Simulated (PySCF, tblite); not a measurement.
C4H11NO3Si.
Structure used (GFN2-xTB), in Å, numbered top down from 1:
```xyz
20
C4H11NO3Si angstrom
C      2.5651    0.9391    0.7780
O      1.8955    0.4947   -0.3840
C      1.1792   -0.6864   -0.1998
C      0.5388   -1.0471   -1.5588
O     -0.8134   -0.7285   -1.5080
Si    -1.2945   -0.2597   -0.0076
C     -1.8928    1.5316    0.0569
N     -2.5076   -1.3073    0.6021
O      0.1662   -0.5414    0.7297
H      3.3021    0.1960    1.1053
H      1.8570    1.1211    1.5908
H      3.0675    1.8638    0.5039
H      1.8541   -1.4820    0.1645
H      1.0288   -0.4618   -2.3403
H      0.6522   -2.1148   -1.7679
H     -2.1736    1.8114    1.0664
H     -1.1312    2.2258   -0.2844
H     -2.7650    1.6542   -0.5749
H     -2.2953   -2.2607    0.8440
H     -3.2381   -0.9373    1.1810
```

Computed, not measured: PBE0/pcSseg-1 in PySCF (dipole) on a GFN2-xTB geometry, gas phase.

Take the most abundant isotopes and a rigid rotor. The values belong to one conformer with, in the numbering `[CH3:1][O:2][C@@H:3]1[CH2:4][O:5][Si@@:6]([CH3:7])([NH2:8])[O:9]1`, C1–O2–C3–C4 -179°, O5–Si6–N8–H 68° and -145°, O2–C3–C4–O5 -104°, C3–C4–O5–Si6 -7°, C4–O5–Si6–C7 116°, O5–Si6–O9–C3 15°.

(1) What are A, B and C (MHz)?

(2) What kind of rotor is it?

(3) What does the inertial defect say?

(4) Give the other two planar moments, Paa and Pbb, and the rms extents of the mass along the axes.

(5) Predict some low-J microwave lines.

Results:

(1) Ia = 217.47, Ib = 488.64, Ic = 549.73 u·Å²; 505379 MHz·u·Å²/I gives A = 2324, B = 1034, C = 919.3 MHz.

(2) An asymmetric top; Ray's κ = -0.836.

(3) Not planar: Δ = Ic − Ia − Ib = -156.38 u·Å². For a rigid frame Δ = −2 Σ m c², so Σ m c² = 78.19 u·Å² lies off the ab plane: 16.77 from hydrogen and 61.42 from heavier atoms. The atom farthest from that plane is 1.81 Å away.

(4) Paa = Σ m a² = (Ib + Ic − Ia)/2 = 410.45 and Pbb = Σ m b² = (Ia + Ic − Ib)/2 = 139.28 u·Å². With the mass M = 149.05 u, the rms extents √(P/M) along a, b and c are 1.66, 0.97, 0.72 Å.

(5) The dipole components are |μa| = 0.10 D, |μb| = 1.03 D, |μc| = 1.69 D. Intensities carry the squares of the components, which stand as 0.00 : 0.37 : 1.00 (a : b : c). Some lines, for components of 0.1 D or more:

```json
{"type": "c", "branch": "Q", "J(Ka,Kc)": "2(1,2) ← 2(0,2)", "MHz": "1182", "lower level (cm⁻¹)": "0.195"}
{"type": "c", "branch": "Q", "J(Ka,Kc)": "1(1,1) ← 1(0,1)", "MHz": "1290", "lower level (cm⁻¹)": "0.065"}
{"type": "b", "branch": "Q", "J(Ka,Kc)": "1(1,0) ← 1(0,1)", "MHz": "1405", "lower level (cm⁻¹)": "0.065"}
{"type": "a", "branch": "R", "J(Ka,Kc)": "1(0,1) ← 0(0,0)", "MHz": "1954", "lower level (cm⁻¹)": "0.000"}
{"type": "b", "branch": "R", "J(Ka,Kc)": "1(1,1) ← 0(0,0)", "MHz": "3243", "lower level (cm⁻¹)": "0.000"}
{"type": "a", "branch": "R", "J(Ka,Kc)": "2(1,2) ← 1(1,1)", "MHz": "3792", "lower level (cm⁻¹)": "0.108"}
{"type": "c", "branch": "Q", "J(Ka,Kc)": "2(2,1) ← 2(1,1)", "MHz": "3869", "lower level (cm⁻¹)": "0.246"}
{"type": "b", "branch": "Q", "J(Ka,Kc)": "2(2,0) ← 2(1,1)", "MHz": "3876", "lower level (cm⁻¹)": "0.246"}
{"type": "a", "branch": "R", "J(Ka,Kc)": "2(0,2) ← 1(0,1)", "MHz": "3900", "lower level (cm⁻¹)": "0.065"}
{"type": "a", "branch": "R", "J(Ka,Kc)": "2(1,1) ← 1(1,0)", "MHz": "4022", "lower level (cm⁻¹)": "0.112"}
{"type": "b", "branch": "Q", "J(Ka,Kc)": "2(2,1) ← 2(1,2)", "MHz": "4214", "lower level (cm⁻¹)": "0.235"}
{"type": "b", "branch": "R", "J(Ka,Kc)": "2(1,2) ← 1(0,1)", "MHz": "5082", "lower level (cm⁻¹)": "0.065"}
{"type": "c", "branch": "R", "J(Ka,Kc)": "2(1,1) ← 1(0,1)", "MHz": "5427", "lower level (cm⁻¹)": "0.065"}
{"type": "b", "branch": "R", "J(Ka,Kc)": "2(2,1) ← 1(1,0)", "MHz": "7891", "lower level (cm⁻¹)": "0.112"}
{"type": "c", "branch": "R", "J(Ka,Kc)": "2(2,0) ← 1(1,0)", "MHz": "7899", "lower level (cm⁻¹)": "0.112"}
{"type": "c", "branch": "R", "J(Ka,Kc)": "2(2,1) ← 1(1,1)", "MHz": "8006", "lower level (cm⁻¹)": "0.108"}
{"type": "b", "branch": "R", "J(Ka,Kc)": "2(2,0) ← 1(1,1)", "MHz": "8013", "lower level (cm⁻¹)": "0.108"}
```

Its GFN2-xTB frequencies are all real (lowest 40 cm⁻¹). No vibrational averaging or centrifugal distortion is included, and the geometry carries the error of its method. A rigid rotor knows nothing of inversion at nitrogen or internal rotation, which can split or shift real lines. Quadrupole hyperfine structure (14N) is left out.

Wall time with 20 atoms in the input: PBE0/pcSseg-1 NMR shielding in PySCF, 46 s, on one thread of Arm Neoverse V1. The hosts were shared with other jobs.
